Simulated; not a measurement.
A structure relaxed at PBE0-D4/def2-TZVP, charge 0, singlet:

```xyz
5

Cu    0.106    0.123   -0.101
C    -1.338    0.251    0.928
O    -2.253    0.314    1.583
O     1.537    0.083   -1.136
H     1.949   -0.771   -1.274
```

Task: Give its formula, name or SMILES.

Result: Cu(CO)(OH) (CHCuO₂).

Task: Summarise the bond lengths by kind (pairs closer than 1.2 times the sum of covalent radii, bridged metal pairs left out).

Result: 1 × C–Cu 1.78 Å; 1 × C–O 1.13 Å; 1 × Cu–O 1.77 Å; 1 × H–O 0.96 Å. The metal has 2 neighbours: C 1.78 Å, O 1.77 Å.

A run of the PBE0-D4/def2-TZVP relaxation behind this (5 atoms in its input) took 23 s of wall time on 4 threads of Intel Xeon at 2.5 GHz. The host was shared with other jobs. The program was a development build.
